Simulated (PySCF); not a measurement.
Match the calculated data to a structure.

All candidates are C6H11ClO2Si.

* 1H NMR: chemical shifts (computed TMS as zero) by class: 4.96 (3 H), 4.34 (1 H), 3.45 (1 H), 2.41 (3 H), 2.35 (1 H), 1.93 (1 H), 0.97 (1 H) ppm [GIAO PBE0/pcSseg-1]
* NMR, other nuclei: isotropic shieldings of nuclei other than C and H, by class: -325 (1 O), 317 (1 O), 385 (1 Si), 799 (1 Cl) ppm [GIAO PBE0/pcSseg-1]
* Dipole: 4.10 D [PBE0/pcSseg-1]
* Rotational structure: rotational constants A, B, C: 1.466, 0.584, 0.518 GHz [GFN2-xTB]
* 13C NMR: chemical shifts (computed TMS as zero) by class: 205.4 (1 C), 79.0 (1 C), 57.2 (1 C), 34.1 (1 C), 33.9 (1 C), 23.8 (1 C) ppm [GIAO PBE0/pcSseg-1]

Gas-phase values; electronic properties from PySCF, density fitting. Levels stand in brackets. The structure is a single GFN2-xTB conformer in the gas phase; no vibrational or solvent corrections. NMR values are class means; diastereotopic atoms form classes of their own.

Problem. Which candidate is it?
A. `CO/C(C)=C(/C=O)C[SiH2]Cl`
B. `CC(=O)[C@@H]1C[C@@]1(Cl)CO[SiH3]`
C. `CC(=O)O[Si@@H](Cl)CC1CC1`
D. `CC(C)=C(C=O)OC[SiH2]Cl`
E. `Cl[C@H]1CO[Si@H](C2CC2)OC1`

Solution. B. It is `CC(=O)[C@@H]1C[C@@]1(Cl)CO[SiH3]`. Numbering: `[CH3:1][C:2](=[O:3])[C@@H:4]1[CH2:5][C@@:6]1([Cl:7])[CH2:8][O:9][SiH3:10]`. Its formula, C6H11ClO2Si, gives 2 degrees of unsaturation: 1 ring and 1 π bond in the structure found. 6 carbons fall into 6 classes; from least to most shielded: ketone carbonyl carbon [C2] (205.4 ppm), chain sp3 carbon bound to oxygen [C8] (79.0 ppm), sp3 C–Cl carbon [C6] (57.2 ppm), sp3 carbon next to a carbonyl [C4] (34.1 ppm), methyl carbon next to a carbonyl [C1] (33.9 ppm), three-membered-ring carbon [C5] (23.8 ppm). Hydrogen classes from least to most shielded: 3 H on an oxygen-bound silicon, Si10 (4.96 ppm), 1 H on an sp3 carbon bound to oxygen, C8 (4.34 ppm), 1 H on an sp3 carbon bound to oxygen, C8 (3.45 ppm), 3 H on a methyl carbon next to a carbonyl, C1 (2.41 ppm, a mean of values up to 0.6 ppm apart in this geometry), 1 H on an sp3 carbon next to a carbonyl, C4 (2.35 ppm), 1 H on a three-membered-ring carbon, C5 (1.93 ppm), 1 H on a three-membered-ring carbon, C5 (0.97 ppm). The other shieldings belong to: -325 ppm, ketone oxygen [O3]; 317 ppm, silyl ether oxygen [O9]; 385 ppm, oxygen-bound silicon [Si10]; 799 ppm, alkyl chlorine [Cl7]. The optimised geometry has point group C1 and is an asymmetric top.

The others, at the same levels:
- `CC(C)=C(C=O)OC[SiH2]Cl` fails: its computed 13C shifts are 194.1 (1 C), 156.9 (1 C), 156.3 (1 C), 69.4 (1 C), 24.5 (1 C), 23.6 (1 C) ppm, 1H shifts are 10.03 (1 H), 5.23 (2 H), 3.68 (2 H), 2.37 (3 H), 2.23 (3 H) ppm and rotational constant A is 1.771 GHz (against 1.466 GHz).
- `CO/C(C)=C(/C=O)C[SiH2]Cl` fails: its computed 13C shifts are 187.5 (1 C), 176.5 (1 C), 122.8 (1 C), 54.3 (1 C), 12.1 (1 C), 11.3 (1 C) ppm, 1H shifts are 10.11 (1 H), 5.09 (2 H), 3.99 (3 H), 2.43 (3 H), 2.10 (2 H) ppm and rotational constant A is 1.061 GHz (against 1.466 GHz).
- `CC(=O)O[Si@@H](Cl)CC1CC1` fails: its computed 13C shifts are 177.0 (1 C), 26.8 (1 C), 24.8 (1 C), 7.6 (1 C), 6.3 (1 C), 6.2 (1 C) ppm, 1H shifts are 5.66 (1 H), 2.21 (3 H), 1.47 (1 H), 0.85 (1 H), 0.62 (1 H), 0.55 (1 H), 0.38 (1 H), 0.19 (1 H), -0.02 (1 H) ppm and rotational constant A is 0.923 GHz (against 1.466 GHz).
- `Cl[C@H]1CO[Si@H](C2CC2)OC1` fails: it has 4 carbon classes against 6; its computed 13C shifts are 72.3 (2 C), 57.8 (1 C), -0.5 (2 C), -2.6 (1 C) ppm, 1H shifts are 4.47 (2 H), 4.29 (1 H), 3.93 (2 H), 3.93 (1 H), 0.50 (2 H), 0.06 (2 H), -0.29 (1 H) ppm and rotational constant A is 3.138 GHz (against 1.466 GHz).

Each candidate is one conformer, not necessarily the lowest. The conformers computed, where there is a choice (atom-mapped SMILES and torsion angles):
- `[CH3:1][C:2](=[O:3])[C@@H:4]1[CH2:5][C@@:6]1([Cl:7])[CH2:8][O:9][SiH3:10]`: C1–C2–C4–C5 179°, C5–C6–C8–O9 129°, C6–C8–O9–Si10 164°
- `[CH3:1][C:2]([CH3:3])=[C:4]([CH:5]=[O:6])[O:7][CH2:8][SiH2:9][Cl:10]`: C2–C4–C5–O6 -6°, C2–C4–O7–C8 111°, C4–O7–C8–Si9 -176°, O7–C8–Si9–Cl10 67°
- `[CH3:1][O:2]/[C:3]([CH3:4])=[C:5](/[CH:6]=[O:7])[CH2:8][SiH2:9][Cl:10]`: C1–O2–C3–C4 13°, C3–C5–C6–O7 -177°, C3–C5–C8–Si9 51°, C5–C8–Si9–Cl10 21°
- `[CH3:1][C:2](=[O:3])[O:4][Si@@H:5]([Cl:6])[CH2:7][CH:8]1[CH2:9][CH2:10]1`: C1–C2–O4–Si5 179°, C2–O4–Si5–Cl6 -177°, O4–Si5–C7–C8 -50°, Si5–C7–C8–C9 155°

The conformers of `Cl[C@H]1CO[Si@H](C2CC2)OC1` aren't listed.

Time and hardware: 5 timed runs behind this (PBE0/pcSseg-1 NMR shielding; inputs of 21 atoms) needed 37 s to 1.8 min of wall time each (median 73 s), on one thread of various Arm Neoverse and Intel Xeon processors. The hosts were shared, so the times are rough.
